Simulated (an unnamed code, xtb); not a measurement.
Relative energy of two isomers of C5H6O2S

Structure X: `O=C[C@@H]1CC(=O)CS1`, a singlet. Structure Y: `CC(=S)/C=C/C(=O)O`, a singlet. Both are isolated molecules in the gas phase, relaxed with r2SCAN-D4/def2-SVP, each in the lowest conformer that the search found.

X (Å):

```xyz
14

C    -1.4403    0.6560    0.3252
C    -0.0488    1.1955    0.0877
C     1.0051    0.1086    0.0787
C     1.2083   -0.3694    1.5140
C     0.6765    0.6438    2.5413
O    -1.6400   -0.4596    0.7507
O     1.7387   -1.4002    1.8342
S     0.2392    2.1699    1.6505
H    -2.2728    1.3879    0.1599
H    -0.0090    1.9073   -0.7506
H     0.7382   -0.7540   -0.5499
H     1.9701    0.5128   -0.2739
H    -0.1956    0.1951    3.0485
H     1.4487    0.8505    3.2971
```

Y (Å):

```
atom    x (Å)    y (Å)    z (Å)
   C  -1.6578   1.9610  -0.5458
   C  -0.7174   1.2900  -1.5054
   C   0.0984   0.1800  -1.0230
   C   0.0769  -0.3053   0.2400
   C   0.9504  -1.4385   0.6173
   O   1.7238  -2.0106  -0.1171
   O   0.7810  -1.7716   1.9148
   S  -0.5808   1.7664  -3.0753
   H  -1.1045   2.3686   0.3175
   H  -2.2015   2.7741  -1.0408
   H  -2.3833   1.2337  -0.1429
   H   0.7745  -0.2874  -1.7473
   H  -0.5689   0.1047   1.0217
   H   1.3833  -2.5168   2.0853
```

Quicker runs give these differences E(Y) − E(X): GFN2-xTB +3.00 kcal/mol; HF/STO-3G +42.53 kcal/mol (at GFN2-xTB geometries); r2SCAN-D4/def2-SVP//GFN2-xTB −1.50 kcal/mol.

**Question.** Estimate E(Y) − E(X) at the level CCSD(T)/def2-SVP + ΔMP2/def2-TZVPP.

**Answer.** Too close to call at this level: CCSD(T)/def2-SVP + ΔMP2/def2-TZVPP gives E(Y) − E(X) = −0.48 kcal/mol.

The same difference at several levels:

| level | geometry | E(Y) − E(X) (kcal/mol) | departure from the last row (kcal/mol) | job, with rough time for the two |
| --- | --- | --- | --- | --- |
| GFN2-xTB | GFN2-xTB | +3.00 | +3.47 | optimisation |
| HF/STO-3G | GFN2-xTB | +42.53 | +43.00 | single point, 0.36 s |
| r2SCAN-D4/def2-SVP//GFN2-xTB | GFN2-xTB | −1.50 | −1.02 | single point, 3.5 s |
| r2SCAN-D4/def2-SVP | r2SCAN-D4/def2-SVP | −1.37 | −0.90 | optimisation, 39 s |
| HF/def2-SVP | r2SCAN-D4/def2-SVP | −2.54 | −2.06 | part of the CCSD(T) run |
| MP2/def2-SVP | r2SCAN-D4/def2-SVP | −0.29 | +0.19 | part of the CCSD(T) run |
| CCSD(T)/def2-SVP | r2SCAN-D4/def2-SVP | −1.03 | −0.56 | single point |
| CCSD(T)/def2-SVP + ΔMP2/def2-TZVPP | r2SCAN-D4/def2-SVP | −0.48 |  | single point, 87 s |

As drawn, Y has 1 C=S, 1 C=C, 1 C–O, 1 O–H in place of 1 C=O, 1 C–C, 2 C–S, 1 C–H. Structure X has a 5-membered ring, Y no ring.

The largest departure from CCSD(T)/def2-SVP + ΔMP2/def2-TZVPP is that of HF/STO-3G, 43.00 kcal/mol. The last row adds to CCSD(T) the change of the MP2 difference between the two basis sets, here +0.56 kcal/mol.

With thermal terms from frequencies at re-optimised GFN2-xTB minima (ideal gas, soft modes damped towards free rotors, one conformer each, 298.15 K, 1 atm): the zero-point term adds −0.27 kcal/mol; ΔH is −0.09 and ΔG −1.75 kcal/mol.

The correlated steps freeze 12 core orbitals. Mirror images aren't counted in ΔG. Run with the unnamed code, xtb 6.7.1; the last row on 4 threads of Arm Neoverse V2 on a shared host.

Wall-clock times with 14 atoms in the input: unnamed code (10 runs), 0.18 to 34 s each. They ran on 4 threads of Arm Neoverse V2. Each time covers all that its run computed. The machines were shared with other jobs. The unnamed code was a development build.
